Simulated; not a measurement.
Results of a calculation; reference values are marked as such.
Q: The table gives one normalised radial function P(r) = r R(r) of Bh+ in [Rn] 5f14 6d4 7p2 (r in bohr). Code: a radial shooting solver on a logarithmic mesh with Libxc functionals. Model: scalar-relativistic Kohn-Sham, PBE, spin-polarised, spherical densities, finite nucleus; open shells are filled with parallel spins first (spin-orbit coupling, left out, can overturn this in heavy ions); Fermi nuclear charge, rms radius 5.97 fm (estimated from 0.836 A^(1/3) + 0.57 fm).

r,P
0.0006463,0.0000
0.00089,0.0000
0.001226,0.0000
0.001688,0.0000
0.002324,0.0000
0.003227,0.0000
0.004444,0.0000
0.00612,0.0001
0.008427,0.0002
0.01161,0.0007
0.01598,0.0021
0.02201,0.0063
0.03031,0.0178
0.04174,0.0468
0.05748,0.1128
0.0798,0.2452
0.1099,0.4426
0.1513,0.6356
0.2084,0.6394
0.287,0.2595
0.3952,-0.4476
0.5443,-1.0691
0.7496,-1.1969
1.032,-0.8802
1.422,-0.4576
1.958,-0.1674
2.718,-0.0395
3.742,-0.0056
5.154,-0.0004
7.097,0.0000
9.774,0.0000

Which n and l does it have? It may be an empty orbital.

A: n = 5, l = 3: the number of nodes gives n - l - 1 = 1, the rise at small r (about r^(l+1), flatter next to the nucleus through relativity) gives l, and the extent must fit the shell. The curve is that of 5f down; the table hardly tells the two spins apart. 5f down: eigenvalue -49.032 eV, 1 radial node at r = 0.326 bohr, <r> = 0.825 bohr, 90 % of the charge inside 1.27 bohr.

Run time: the calculation behind this needed 0.48 s on one thread (processor not recorded).
